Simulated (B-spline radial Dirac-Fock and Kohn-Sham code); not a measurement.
Core-level shifts of francium with charge state

Calculated with a radial atomic solver, using Dirac-Fock energy differences between relaxed states, corrected for Breit and QED terms. Each ion is free and in its tabulated ground configuration. Correlation energy is missing from these numbers.

Reference: Fr⁴⁸⁺, [Kr] 4d3, with 1s 103580.0 eV, 2p1/2 20354.2 eV, 3p1/2 6694.4 eV, 3d5/2 5364.3 eV, 4s 3217.5 eV. Shifts from it, in eV (a dash: the subshell is empty, belongs to an open shell averaged over j, or its hole state is left out as unreliable):

```
  ion      configuration      1s   2p1/2   3p1/2   3d5/2      4s
Fr⁴⁹⁺           [Kr] 4d2   +98.6   +97.6   +87.6   +87.4   +69.1
Fr⁵⁰⁺           [Kr] 4d1  +198.3  +196.3  +176.1  +175.7  +138.7
Fr⁵¹⁺  [Ar] 3d10 4s2 4p6  +299.3  +296.1  +265.4  +264.9  +208.9
Fr⁵²⁺  [Ar] 3d10 4s2 4p5       ?       ?       ?       ?       ?
Fr⁵³⁺  [Ar] 3d10 4s2 4p4  +520.3  +499.1  +442.5  +443.9  +341.1
Fr⁵⁴⁺  [Ar] 3d10 4s2 4p3  +632.5       –       –  +534.5  +407.8
Fr⁵⁵⁺  [Ar] 3d10 4s2 4p2  +745.9  +705.6  +622.1  +625.7  +475.0
Fr⁵⁶⁺  [Ar] 3d10 4s2 4p1  +860.4  +810.3  +713.1  +717.7  +542.5
```

Task: Give the missing shifts for Fr⁵²⁺.

Result: 1s +409.3, 2p1/2 +397.1, 3p1/2 +353.6, 3d5/2 +354.1, 4s +274.8 (eV).
